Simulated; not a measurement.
`O[C@@H](F)[Si@H](O)F` + `O[SiH2]F` → `O[SiH](F)O[SiH2]F` + `OCF`  (ligand exchange at the Si–C bond)

Computed with an electronic-structure code on PBE0-D4/def2-TZVP structures; ΔE is electronic, products minus reactants. CCSD(T)/CBS adds triple-zeta CCSD(T) − MP2 to the extrapolated MP2 energy (def2 sets, frozen cores). DFT in def2-TZVPP. HSE06 is defined as in plane-wave codes. One conformer a species, not always the lowest.

Question: Is it downhill or uphill in electronic energy at CCSD(T)/CBS, and by how much? (Best estimate.)

Answer: The calculation gave: Downhill: ΔE = -163.8 kJ/mol.

Question: What do these levels give: revPBE-D4, r2SCANh-D4, PBE, HSE06, LC-ωPBE, CCSD(T)/def2-SVP? (An estimate is asked.)

Answer: The calculation gave: revPBE-D4 -139.8, r2SCANh-D4 -160.9, PBE -141.3, HSE06 -153.8, LC-ωPBE -156.0, CCSD(T)/def2-SVP -158.5 kJ/mol.

Question: What do rigid-rotor, harmonic-oscillator terms from PBE0-D4/def2-TZVP frequencies (298.15 K, 1 bar) make of the CCSD(T)/CBS value? (An estimate is asked.)

Answer: Computed: ΔZPE = +4.1 kJ/mol, ΔH = -159.1 kJ/mol, ΔS = 23 J/(mol·K), ΔG = -165.8 kJ/mol. Modes under 50 cm⁻¹ make the entropy rough.

Largest T1 diagnostic among the species: 0.012.

From BLYP to BHLYP (50 % exact exchange), in def2-TZVPP and without D4, ΔE moves by −23.1 kJ/mol. Leaving LDA and LC-ωPBE aside and taking each functional with its dispersion term where it has one, the values, not all of them listed here, spread over 36.3 kJ/mol, from BHLYP-D4 to revPBE-D4.

Wall times of runs on species here (6 to 10 atoms): revPBE-D4/def2-TZVPP single point (4 runs), 0.7 to 1.8 s each on 2 to 4 threads; LC-wPBE/def2-TZVPP single point (2 runs), 1.9 to 2.2 s each on 4 threads; r2SCANh-D4/def2-TZVPP single point (4 runs), 1.5 to 4.5 s each on 2 to 4 threads; CCSD(T)/def2-TZVPP single point (4 runs), 7.5 s to 4.1 min each on 2 to 4 threads. They ran on AMD EPYC 7B13 or Arm Neoverse V1 (where recorded). Some hosts were shared, and the program was a development build.
